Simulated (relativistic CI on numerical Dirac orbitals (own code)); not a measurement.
# Energy levels of Es XLIII

Computed by Dirac-Coulomb-Breit CI, orbitals from a KLI potential per configuration, model QED (radiative potential, 1s self-energy scaled to tabulated hydrogen-like ionisation energies), unscaled Slater integrals (own radial code, finite nucleus).

CI space (outside the closed core [Ar] 3d10): 4s2.4p6.4d10.4f11, 4s2.4p6.4d9.4f12, 4s2.4p6.4d10.4f10.5s, 4s2.4p6.4d8.4f13, 4s2.4p6.4d10.4f9.5s2, 4s2.4p6.4d10.4f10.5p, 4s2.4p5.4d10.4f12, 4s2.4p6.4d10.4f9.5s.5p, 4s2.4p6.4d10.4f10.5d, 4s2.4p6.4d9.4f11.5s, 4s2.4p6.4d10.4f9.5p2, 4s2.4p6.4d9.4f10.5s2, 4s2.4p4.4d10.4f13, 4s.4p6.4d10.4f12, 4s2.4p5.4d9.4f13, 4s2.4p6.4d10.4f10.6s, 4p6.4d10.4f13, 4s.4p6.4d9.4f13, 4s.4p6.4d10.4f11.5s, 4s.4p5.4d10.4f13, 4p6.4d10.4f12.5s, 4p6.4d10.4f12.5p. Levels of other configurations are missing.

| No. | Configuration | Term | J | E (eV) | % | Lifetime (s) | jj configuration (%) |
| --- | --- | --- | --- | --- | --- | --- | --- |
| 41 | 4s2.4p6.4d10.4f11 | 2F° | 5/2 | 73.379 | 64 | 4.00e-06 | 4f5/2^3 4f7/2^8 (94) |
| 42 | 4s2.4p6.4d10.4f10.5s | 6I | 17/2 | 305.976 | 58 | 7.33e-06 | 4f7/2^4 5s (94) |
| 43 | 4s2.4p6.4d10.4f10.5s | 4I | 15/2 | 308.714 | 41 | 1.59e-06 | 4f7/2^4 5s (95) |
| 44 | 4s2.4p6.4d10.4f10.5s | 4G | 11/2 | 313.498 | 48 | 1.52e-06 | 4f7/2^4 5s (96) |
| 45 | 4s2.4p6.4d10.4f10.5s | 2D | 5/2 | 315.133 | 26 | 6.24e-07 | 4f7/2^4 5s (98) |
| 46 | 4s2.4p6.4d10.4f10.5s | 2G | 9/2 | 315.223 | 31 | 7.21e-07 | 4f7/2^4 5s (96) |
| 47 | 4s2.4p6.4d10.4f10.5s | 2D | 3/2 | 315.967 | 35 | 7.68e-07 | 4f7/2^4 5s (99) |
| 48 | 4s2.4p6.4d10.4f10.5s | 4H | 13/2 | 317.550 | 46 | 2.55e-06 | 4f7/2^4 5s (86) |
| 49 | 4s2.4p6.4d10.4f10.5s | 2H | 11/2 | 319.507 | 31 | 1.01e-06 | 4f7/2^4 5s (86) |
| 50 | 4s2.4p6.4d10.4f10.5s | 4F | 9/2 | 319.735 | 52 | 8.47e-07 | 4f7/2^4 5s (89) |
| 51 | 4s2.4p6.4d10.4f10.5s | 4F | 9/2 | 320.944 | 37 | 2.47e-06 | 4f7/2^4 5s (92) |
| 52 | 4s2.4p6.4d10.4f10.5s | 2F | 7/2 | 321.234 | 29 | 8.67e-07 | 4f7/2^4 5s (90) |
| 53 | 4s2.4p6.4d10.4f10.5s | 2F | 7/2 | 321.971 | 27 | 1.10e-06 | 4f7/2^4 5s (91) |
| 54 | 4s2.4p6.4d10.4f10.5s | 6I | 15/2 | 323.827 | 66 | 5.69e-06 | 4f5/2^5 4f7/2^5 5s (94) |
| 55 | 4s2.4p6.4d10.4f10.5s | 4I | 13/2 | 325.488 | 40 | 3.14e-06 | 4f5/2^5 4f7/2^5 5s (95) |
| 56 | 4s2.4p6.4d10.4f10.5s | 2D | 5/2 | 325.963 | 28 | 7.32e-07 | 4f7/2^4 5s (78) |
| 57 | 4s2.4p6.4d10.4f10.5s | 2D | 3/2 | 326.820 | 34 | 3.49e-07 | 4f7/2^4 5s (82) |
| 58 | 4s2.4p6.4d10.4f10.5s | 6I | 17/2 | 327.827 | 33 | 3.90e-06 | 4f5/2^5 4f7/2^5 5s (90) |
| 59 | 4s2.4p6.4d10.4f10.5s | 4I | 15/2 | 329.459 | 34 | 1.60e-06 | 4f5/2^5 4f7/2^5 5s (94) |
| 60 | 4s2.4p6.4d10.4f10.5s | 6F | 11/2 | 330.267 | 43 | 1.57e-06 | 4f5/2^5 4f7/2^5 5s (92) |
| 61 | 4s2.4p6.4d10.4f10.5s | 6G | 13/2 | 330.974 | 43 | 5.43e-06 | 4f5/2^5 4f7/2^5 5s (92) |
| 62 | 4s2.4p6.4d10.4f10.5s | 6F | 9/2 | 331.311 | 27 | 2.10e-06 | 4f5/2^5 4f7/2^5 5s (96) |
| 63 | 4s2.4p6.4d10.4f10.5s | 6F | 7/2 | 331.335 | 30 | 1.29e-06 | 4f5/2^5 4f7/2^5 5s (96) |
| 64 | 4s2.4p6.4d10.4f10.5s | 4F | 9/2 | 331.698 | 28 | 7.83e-07 | 4f5/2^5 4f7/2^5 5s (93) |
| 65 | 4s2.4p6.4d10.4f10.5s | 4L | 19/2 | 332.035 | 80 | 6.88e-06 | 4f5/2^5 4f7/2^5 5s (100) |
| 66 | 4s2.4p6.4d10.4f10.5s | 4D | 1/2 | 332.321 | 53 | 6.27e-07 | 4f5/2^5 4f7/2^5 5s (98) |
| 67 | 4s2.4p6.4d10.4f10.5s | 4F | 5/2 | 332.510 | 29 | 1.43e-06 | 4f5/2^5 4f7/2^5 5s (91) |
| 68 | 4s2.4p6.4d10.4f10.5s | 4F | 7/2 | 332.835 | 35 | 6.18e-07 | 4f5/2^5 4f7/2^5 5s (96) |
| 69 | 4s2.4p6.4d10.4f10.5s | 6G | 11/2 | 333.102 | 35 | 1.13e-06 | 4f5/2^5 4f7/2^5 5s (91) |
| 70 | 4s2.4p6.4d10.4f10.5s | 2D | 3/2 | 333.536 | 28 | 7.40e-07 | 4f5/2^5 4f7/2^5 5s (98) |
| 71 | 4s2.4p6.4d10.4f10.5s | 2L | 17/2 | 333.714 | 54 | 1.15e-06 | 4f5/2^5 4f7/2^5 5s (99) |
| 72 | 4s2.4p6.4d10.4f10.5s | 4F | 5/2 | 333.923 | 30 | 4.17e-07 | 4f5/2^5 4f7/2^5 5s (96) |
| 73 | 4s2.4p6.4d10.4f10.5s | 4G | 11/2 | 334.103 | 36 | 2.62e-06 | 4f5/2^5 4f7/2^5 5s (86) |
| 74 | 4s2.4p6.4d10.4f10.5s | 4S | 3/2 | 334.189 | 34 | 7.97e-07 | 4f5/2^5 4f7/2^5 5s (98) |
| 75 | 4s2.4p6.4d10.4f10.5s | 4I | 15/2 | 334.880 | 49 | 2.77e-06 | 4f5/2^5 4f7/2^5 5s (95) |
| 76 | 4s2.4p6.4d10.4f10.5s | 4M | 21/2 | 335.217 | 86 |  | 4f5/2^5 4f7/2^5 5s (97) |
| 77 | 4s2.4p6.4d10.4f10.5s | 2I | 13/2 | 335.597 | 25 | 1.40e-06 | 4f5/2^5 4f7/2^5 5s (93) |
| 78 | 4s2.4p6.4d10.4f10.5s | 4F | 9/2 | 335.926 | 30 | 5.70e-07 | 4f5/2^5 4f7/2^5 5s (91) |
| 79 | 4s2.4p6.4d10.4f10.5s | 4P | 1/2 | 336.004 | 42 | 2.91e-07 | 4f7/2^4 5s (74) |
| 80 | 4s2.4p6.4d10.4f10.5s | 6D | 9/2 | 336.712 | 22 | 8.04e-07 | 4f5/2^5 4f7/2^5 5s (93) |
| 81 | 4s2.4p6.4d10.4f10.5s | 4F | 7/2 | 336.786 | 29 | 5.00e-07 | 4f5/2^5 4f7/2^5 5s (94) |
| 82 | 4s2.4p6.4d10.4f10.5s | 2M | 19/2 | 336.894 | 57 | 2.00e-06 | 4f5/2^5 4f7/2^5 5s (97) |
| 83 | 4s2.4p6.4d10.4f10.5s | 4F | 5/2 | 336.953 | 25 | 6.52e-07 | 4f5/2^5 4f7/2^5 5s (95) |
| 84 | 4s2.4p6.4d10.4f10.5s | 4F | 7/2 | 337.285 | 16 | 5.98e-07 | 4f5/2^5 4f7/2^5 5s (88) |
| 85 | 4s2.4p6.4d10.4f10.5s | 4I | 11/2 | 338.290 | 22 | 1.08e-06 | 4f5/2^5 4f7/2^5 5s (93) |

Energies count from the lowest computed level; ° marks odd parity; lifetimes are radiative, by E1, M1, E2, M2 decay to levels of this space only. Filled j subshells are mostly left out of the jj labels.

The mean weight of the leading LS term, summed over parents, in these 45 levels is 39 %, and that of the leading jj configuration (from the same eigenvectors) 93 %, so jj coupling describes them better and the LS labels are nominal.

At this charge energies of transitions that change n are usually good to better than 1 %, and those within a shell (Δn = 0) to a few per cent.

LS names give the leading component of a level, which can be under half, so a name can repeat, a term be missing and a line seem to break the LS rules.

Time and hardware: the run behind this took 19 s on one thread (processor not recorded).
